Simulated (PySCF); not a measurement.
## Finite-field polarisability of Cd(2+) (cadmium, charge +2)

[Kr] 4d10, closed-shell 1S. Computed with PySCF 2.14 in ANO-RCC-VTZP (7s6p4d2f1g, 68 functions), with the spin-free X2C one-electron Hamiltonian (Gaussian nucleus). Frozen: [Kr]. Energy changes in a uniform field (μhartree):

```tsv
axis	F (au)	HF	MP2	CCSD	CCSD(T)
x	0.0066	-99.837	-106.638	-105.247	-106.056
x	0.0132	-399.402	-426.619	-421.054	-424.291
```

Derive α along x at CCSD(T) from the two fields.

With ΔE = −αF²/2 − γF⁴/24, α = −(16 ΔE(F) − ΔE(2F))/(6F²) = 4.869 bohr³.

And the mean polarisability at each level?

HF 4.584, MP2 4.896, CCSD 4.832, CCSD(T) 4.869 bohr³.

The basis has no added diffuse functions, which lowers α.
